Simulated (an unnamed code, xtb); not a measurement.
## Two isomers of C3H8GeO3

We compare I, `O=C(O)CC[O][GeH3]`, a singlet, with II, `[CH3][GeH]1[O]COC[O]1`, a singlet. Both are isolated molecules in the gas phase, relaxed with PBE0-D3(BJ)/def2-SVP, each in the lowest conformer that the search found.

Q: Estimate E(II) − E(I) at the level CCSD(T)/def2-SVP + ΔMP2/def2-TZVPP.

A: Calculated at CCSD(T)/def2-SVP + ΔMP2/def2-TZVPP: E(II) − E(I) = −9.6 kcal/mol, so structure II lies lower.

The same difference at several levels:

```tsv
level	geometry	E(II) − E(I) (kcal/mol)	departure from the last row (kcal/mol)	job, with rough time for the two
GFN2-xTB	GFN2-xTB	−6.6	+3.0	optimisation
HF/STO-3G	GFN2-xTB	−44.1	−34.5	single point, 0.6 s
r2SCAN-D4/def2-SVP	GFN2-xTB	−5.0	+4.6	single point, 5.2 s
PBE0-D3(BJ)/def2-SVP	PBE0-D3(BJ)/def2-SVP	−4.0	+5.6	optimisation, 65 s
HF/def2-SVP	PBE0-D3(BJ)/def2-SVP	−3.7	+5.9	part of the CCSD(T) run
MP2/def2-SVP	PBE0-D3(BJ)/def2-SVP	−1.8	+7.8	part of the CCSD(T) run
CCSD(T)/def2-SVP	PBE0-D3(BJ)/def2-SVP	−1.2	+8.4	single point
CCSD(T)/def2-SVP + ΔMP2/def2-TZVPP	PBE0-D3(BJ)/def2-SVP	−9.6		single point, 2.6 min
```

As drawn, II has 1 C–Ge, 1 Ge–O, 2 C–O, 3 C–H in place of 1 C=O, 2 C–C, 1 O–H, 2 Ge–H. Structure I has no ring, II a 6-membered ring.

The levels shown agree on the order. The largest departure from CCSD(T)/def2-SVP + ΔMP2/def2-TZVPP is that of HF/STO-3G, 34.5 kcal/mol. The last row adds to CCSD(T) the change of the MP2 difference between the two basis sets, here −8.4 kcal/mol, a large step that makes the value less sure.

With thermal terms from frequencies at re-optimised GFN2-xTB minima (ideal gas, soft modes damped towards free rotors, one conformer each, 298.15 K, 1 atm): on the last row, ΔE + ΔZPE = −7.0, ΔH = −6.9, ΔG = −7.0 kcal/mol.

The correlated steps freeze 15 core orbitals; the filled d shell of Ge is correlated, in a basis made for valence electrons. Codes used: unnamed code, xtb 6.7.1; the last row on 4 threads of Arm Neoverse V1 on a shared host.
